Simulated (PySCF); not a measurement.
# J couplings in `C[Si@H](O)[Se][SiH3]`, CH₈OSeSi₂

Cartesian coordinates in Å; atom numbers follow the order of the lines, from 1:
```xyz
13

C    -1.779   -1.310   -0.341
Si   -0.835    0.288   -0.293
O    -1.887    1.490   -0.756
Se    0.951    0.248   -1.741
Si    2.528    0.311   -0.095
H    -1.149   -2.136    0.021
H    -2.098   -1.538   -1.369
H    -2.675   -1.243    0.296
H    -0.260    0.548    1.065
H    -1.486    2.338   -0.971
H     3.851    0.244   -0.781
H     2.436    1.571    0.701
H     2.392   -0.851    0.834
```

Method: indirect couplings at PBE0/pcJ-1 (dyall-v2z on Se, pcJ-1 with s functions decontracted on Si), isolated molecule, finite nuclei, structure from PBE0-D3(BJ)/def2-SVP; PySCF 2.14.0.

Non-relativistic values:
| coupling | atoms | J (Hz) |
| --- | --- | --- |
| 1J(77Se,29Si) | Se4 – Si2 | 131.1 |
| 1J(77Se,29Si) | Se4 – Si5 | 143.3 |
| 2J(77Se,13C) | Se4 – C1 | 7.8 |
| 2J(77Se,17O) | Se4 – O3 | 1.0 |
| 2J(77Se,1H) | Se4 – H9 | -0.3 |
| 2J(77Se,1H) | Se4 – H11/H12/H13 | 15.1 |
| 3J(77Se,1H) | Se4 – H6/H7/H8 | 2.8 |

Task: What do two-component X2C with spin–orbit coupling give?

Result: 
| coupling | atoms | with spin–orbit (Hz) |
| --- | --- | --- |
| 1J(77Se,29Si) | Se4 – Si2 | 153.2 |
| 1J(77Se,29Si) | Se4 – Si5 | 166.0 |
| 2J(77Se,13C) | Se4 – C1 | 7.1 |
| 2J(77Se,17O) | Se4 – O3 | 1.4 |
| 2J(77Se,1H) | Se4 – H9 | -3.6 |
| 2J(77Se,1H) | Se4 – H11/H12/H13 | 14.9 |
| 3J(77Se,1H) | Se4 – H6/H7/H8 | 2.6 |

The largest listed coupling, 1J(77Se,29Si), ends at 1.16 times its non-relativistic value. Couplings to Si carry a basis uncertainty of about 7 % in this double-zeta set. Equivalent partners are averaged, as under fast rotation. In the static structure 2J(77Se,1H) spreads over 45.9, -0.5, -0.6 Hz. In the static structure 3J(77Se,1H) spreads over -0.8, 0.2, 8.5 Hz.

Run times: of two timed runs behind this (inputs of 13 atoms), the shorter took 2.1 min of wall time and the longer 2.9 min, on one thread of Arm Neoverse V2. The hosts were shared with other jobs.
